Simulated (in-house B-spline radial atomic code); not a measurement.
Orbital energies and mean radii along the 106-electron series, configuration 1s2 2s2 2p6 3s2 3p6 3d10 4s2 4p6 4d10 4f14 5s2 5p6 5d10 5f14 6s2 6p6 6d3/2(4) 6d5/2(1) 7s1. The effective charge is n√(-2ε), a non-relativistic measure. Computed with a B-spline radial code for spherical atoms: Dirac-Hartree-Fock, jj configuration that fills j = l - 1/2 first, finite nuclei.

For ions that NIST doesn't list, the configuration is carried over from the isoelectronic series.

```json
{"ion": "Hs2+", "Z": "108", "energy of 7s1/2 (Eh)": "-0.96968", "mean radius of 7s1/2 (bohr)": "2.5713", "energy of 6d3/2 (Eh)": "-1.0624", "mean radius of 6d3/2 (bohr)": "1.8197", "energy of 6p3/2 (Eh)": "-2.505", "mean radius of 6p3/2 (bohr)": "1.3549", "effective charge of 7s1/2": "9.7483"}
{"ion": "Mt3+", "Z": "109", "energy of 7s1/2 (Eh)": "?", "mean radius of 7s1/2 (bohr)": "?", "energy of 6d3/2 (Eh)": "?", "mean radius of 6d3/2 (bohr)": "?", "energy of 6p3/2 (Eh)": "?", "mean radius of 6p3/2 (bohr)": "?", "effective charge of 7s1/2": "?"}
{"ion": "Ds4+", "Z": "110", "energy of 7s1/2 (Eh)": "-1.8293", "mean radius of 7s1/2 (bohr)": "2.206", "energy of 6d3/2 (Eh)": "-2.1094", "mean radius of 6d3/2 (bohr)": "1.5835", "energy of 6p3/2 (Eh)": "-3.7537", "mean radius of 6p3/2 (bohr)": "1.2663", "effective charge of 7s1/2": "13.389"}
{"ion": "Rg5+", "Z": "111", "energy of 7s1/2 (Eh)": "?", "mean radius of 7s1/2 (bohr)": "?", "energy of 6d3/2 (Eh)": "?", "mean radius of 6d3/2 (bohr)": "?", "energy of 6p3/2 (Eh)": "?", "mean radius of 6p3/2 (bohr)": "?", "effective charge of 7s1/2": "?"}
{"ion": "Cn6+", "Z": "112", "energy of 7s1/2 (Eh)": "-2.848", "mean radius of 7s1/2 (bohr)": "1.9589", "energy of 6d3/2 (Eh)": "-3.34", "mean radius of 6d3/2 (bohr)": "1.4263", "energy of 6p3/2 (Eh)": "-5.1878", "mean radius of 6p3/2 (bohr)": "1.1891", "effective charge of 7s1/2": "16.706"}
```

Q: Fill in the row of Mt3+.

A: energy of 7s1/2 (Eh): -1.3783; mean radius of 7s1/2 (bohr): 2.3679; energy of 6d3/2 (Eh): -1.5608; mean radius of 6d3/2 (bohr): 1.6871; energy of 6p3/2 (Eh): -3.1037; mean radius of 6p3/2 (bohr): 1.3092; effective charge of 7s1/2: 11.622.

Q: Fill in the row of Rg5+.

A: energy of 7s1/2 (Eh): -2.3199; mean radius of 7s1/2 (bohr): 2.0723; energy of 6d3/2 (Eh): -2.7034; mean radius of 6d3/2 (bohr): 1.4984; energy of 6p3/2 (Eh): -4.4495; mean radius of 6p3/2 (bohr): 1.2263; effective charge of 7s1/2: 15.078.

Q: How does the screening of 7s1/2 change?

A: Z less the effective charge goes from 98.25 at Z = 108 to 95.29 at Z = 112.

Run times: 5 timed runs behind this took 1.6 to 1.9 s of wall time each (median 1.7 s), on one thread (processor not recorded).
